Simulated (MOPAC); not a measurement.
Input file for MOPAC: AM1 on AlH6N (SMILES N.[AlH3]), a point of a bond scan (R = 4.311 Å).

```
AM1 1SCF PRECISE CHARGE=0 THREADS=1
AlH6N

Al    -0.64629367 1    -0.10850671 1     0.47668646 1
H      1.27981243 1    -2.01702377 1     3.82780628 1
H     -1.09282390 1     1.41419768 1     0.65274904 1
H     -1.52516027 1    -1.02710612 1    -0.48912127 1
N      1.00801484 1     0.16923634 1    -0.74348094 1
H      0.74688664 1     0.62277528 1    -1.61427258 1
H      1.44479821 1    -0.71874870 1    -0.97340799 1
H      1.70493426 1     0.75017962 1    -0.28634659 1
```

Program output:

```
*******************************************************************************
 **                                                                           **
 **                              MOPAC v23.2.5                                **
 **                                                                           **
 *******************************************************************************
 ** MOPAC's Digital Object Identifier: https://doi.org/10.5281/zenodo.6511958 **
 **                                                                           **
 ** Please cite the open-source release paper for use of this MOPAC version:  **
 ** J. E. Moussa and J. J. P. Stewart (2026)                                  **
 ** MOPAC: An open-source semiempirical molecular orbital program             **
 ** J. Open Source Softw., 11(119), 8025, https://doi.org/10.21105/joss.08025 **
 *******************************************************************************

                              AM1 CALCULATION RESULTS

 *******************************************************************************
 *  AM1        - The AM1 Hamiltonian to be used
 *
 *
 *
 *                 CHARGE ON SYSTEM = 0
 *
 *
 *
 *  PRECISE    - TIGHTER CRITERIA TO BE USED
 *  1SCF       - DO 1 SCF AND THEN STOP
 *  THREADS=1  - MULTI-THREADING NOT USED
 *  T=         - A TIME OF 172800.0 SECONDS REQUESTED
 *  DUMP=N     - RESTART FILE WRITTEN EVERY 7200.0 SECONDS REQUESTED
 *******************************************************************************
AM1 1SCF PRECISE CHARGE=0 THREADS=1
 AlH6N

   ATOM   CHEMICAL          X               Y               Z
  NUMBER   SYMBOL      (ANGSTROMS)     (ANGSTROMS)     (ANGSTROMS)

     1      Al         -0.64629367  *  -0.10850671  *   0.47668646  *
     2       H          1.27981243  *  -2.01702377  *   3.82780628  *
     3       H         -1.09282390  *   1.41419768  *   0.65274904  *
     4       H         -1.52516027  *  -1.02710612  *  -0.48912127  *
     5       N          1.00801484  *   0.16923634  *  -0.74348094  *
     6       H          0.74688664  *   0.62277528  *  -1.61427258  *
     7       H          1.44479821  *  -0.71874870  *  -0.97340799  *
     8       H          1.70493426  *   0.75017962  *  -0.28634659  *



          CARTESIAN COORDINATES

    NO.       ATOM           X           Y           Z

     1        Al         -0.6463     -0.1085      0.4767
     2         H          1.2798     -2.0170      3.8278
     3         H         -1.0928      1.4142      0.6527
     4         H         -1.5252     -1.0271     -0.4891
     5         N          1.0080      0.1692     -0.7435
     6         H          0.7469      0.6228     -1.6143
     7         H          1.4448     -0.7187     -0.9734
     8         H          1.7049      0.7502     -0.2863

  H: (AM1): M.J.S. DEWAR ET AL, J. AM. CHEM. SOC. 107 3902-3909 (1985)
  N: (AM1): M.J.S. DEWAR ET AL, J. AM. CHEM. SOC. 107 3902-3909 (1985)
 Al: (AM1): M. J. S. Dewar, A. J. Holder, Organometallics, 9, 508-511 (1990).

           Empirical Formula: H6 N Al  =     8 atoms



      MOLECULAR POINT GROUP   :   Cs


      RHF CALCULATION, NO. OF DOUBLY OCCUPIED LEVELS = 7


 -------------------------------------------------------------------------------
 AM1 1SCF PRECISE CHARGE=0 THREADS=1
 AlH6N



     1SCF WAS SPECIFIED, SO BFGS WAS NOT USED
     SCF FIELD WAS ACHIEVED


                              AM1 CALCULATION
                                                       MOPAC v23.2.5 Linux




          FINAL HEAT OF FORMATION =        131.79156 KCAL/MOL =     551.41587 KJ/MOL


          COSMO AREA              =        113.97 SQUARE ANGSTROMS
          COSMO VOLUME            =         90.59 CUBIC ANGSTROMS

          IONIZATION POTENTIAL    =          5.845328 EV
          HOMO LUMO ENERGIES (EV) =         -5.845 -2.062
          NO. OF FILLED LEVELS    =          7
          MOLECULAR WEIGHT        =         47.0356         POINT GROUP:  Cs

          MOLECULAR DIMENSIONS (Angstroms)

            Atom       Atom       Distance
            H     6    H     2     6.07197
            H     8    H     4     3.67952
            H     3    H     7     3.51680


          SCF CALCULATIONS        =          1





   ATOM   CHEMICAL          X               Y               Z
  NUMBER   SYMBOL      (ANGSTROMS)     (ANGSTROMS)     (ANGSTROMS)

     1      Al         -0.64629367  *  -0.10850671  *   0.47668646  *
     2       H          1.27981243  *  -2.01702377  *   3.82780628  *
     3       H         -1.09282390  *   1.41419768  *   0.65274904  *
     4       H         -1.52516027  *  -1.02710612  *  -0.48912127  *
     5       N          1.00801484  *   0.16923634  *  -0.74348094  *
     6       H          0.74688664  *   0.62277528  *  -1.61427258  *
     7       H          1.44479821  *  -0.71874870  *  -0.97340799  *
     8       H          1.70493426  *   0.75017962  *  -0.28634659  *

                             CARTESIAN COORDINATES

   1   Al       -0.646293670    -0.108506710     0.476686460
   2    H        1.279812430    -2.017023770     3.827806280
   3    H       -1.092823900     1.414197680     0.652749040
   4    H       -1.525160270    -1.027106120    -0.489121270
   5    N        1.008014840     0.169236340    -0.743480940
   6    H        0.746886640     0.622775280    -1.614272580
   7    H        1.444798210    -0.718748700    -0.973407990
   8    H        1.704934260     0.750179620    -0.286346590


           Empirical Formula: H6 N Al  =     8 atoms



      MOLECULAR POINT GROUP   :   Cs


                  EIGENVALUES
 -35.60871 -18.35255 -18.34880 -15.61233 -12.18225 -10.45007  -5.84533  -2.06200
   0.37998   2.20282   2.24914   2.76032   3.58531   3.66673


              NET ATOMIC CHARGES AND DIPOLE CONTRIBUTIONS

  ATOM NO.   TYPE          CHARGE      No. of ELECS.   s-Pop       p-Pop
    1         Al          -0.115875        3.1159     1.22092     1.89495
    2          H          -0.148397        1.1484     1.14840
    3          H          -0.049652        1.0497     1.04965
    4          H          -0.049652        1.0497     1.04965
    5          N          -0.202141        5.2021     1.49218     3.70996
    6          H           0.186224        0.8138     0.81378
    7          H           0.189747        0.8103     0.81025
    8          H           0.189747        0.8103     0.81025
 DIPOLE           X         Y         Z       TOTAL
 POINT-CHG.     2.632     1.827    -4.903     5.857
 HYBRID         1.015     0.294    -1.013     1.464
 SUM            3.646     2.121    -5.916     7.266


          ATOMIC ORBITAL ELECTRON POPULATIONS

     Atom    s        px        py        pz
    1 Al   1.22092   0.50164   0.81121   0.58211
    2  H   1.14840
    3  H   1.04965
    4  H   1.04965
    5  N   1.49218   1.33426   1.14027   1.23542
    6  H   0.81378
    7  H   0.81025
    8  H   0.81025

 **********************
 *                    *
 * JOB ENDED NORMALLY *
 *                    *
 **********************




 == MOPAC DONE ==
```

The run finished.

Cost: about 0.03 core-seconds (a rough figure).
